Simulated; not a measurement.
Species: Ag4+. Configuration: [Kr] 4d7 (the NIST ground configuration). Method: Dirac Kohn-Sham, PBE, spin-unpolarised, spherical densities, finite nucleus; open shells are shared between the two j in proportion to 2j + 1; Fermi nuclear charge, rms radius 4.5454 fm; computed with a radial shooting solver on a logarithmic mesh with Libxc functionals.

Radial electron density D(r) = 4 pi r^2 rho(r):

```
   r/bohr * D(r) (the largest magnitude, 76, reaches the edge; | marks zero)
 0.002165 |  *
 0.002501 |   *
 0.002865 |     *
 0.003309 |      *
 0.003821 |        *
 0.004378 |          *
 0.005056 |            *
 0.005793 |               *
  0.00669 |                  *
 0.007726 |                     *
 0.008852 |                         *
  0.01022 |                             *
  0.01181 |                                 *
  0.01353 |                                     *
  0.01562 |                                        *
   0.0179 |                                          *
  0.02067 |                                           *
  0.02387 |                                           *
  0.02735 |                                          *
  0.03158 |                                        *
  0.03618 |                                      *
  0.04179 |                                     *
  0.04826 |                                     *
  0.05529 |                                        *
  0.06386 |                                            *
  0.07375 |                                                 *
  0.08449 |                                                     *
  0.09758 |                                                      *
   0.1118 |                                                    *
   0.1291 |                                               *
   0.1491 |                                         *
   0.1708 |                                     *
   0.1973 |                                    *
   0.2278 |                                       *
    0.261 |                                          *
   0.3015 |                                           *
   0.3454 |                                       *
   0.3989 |                               *
   0.4606 |                     *
   0.5278 |               *
   0.6095 |           *
   0.6983 |           *
   0.8064 |            *
   0.9314 |            *
    1.067 |          *
    1.232 |       *
    1.423 |    *
     1.63 |  *
    1.883 | *
    2.157 |*
    2.491 *
    2.877 *
    3.297 *
    3.807 *
    4.397 *
```

D(r) has 4 maxima, at r = 0.0219, 0.0960, 0.290, 0.853 bohr, and minima at 0.0435, 0.188, 0.650 bohr, inside which lie 2.05, 11.16, 29.05 electrons.

Timing: the run behind this took 0.16 s of wall time on one thread (processor not recorded).
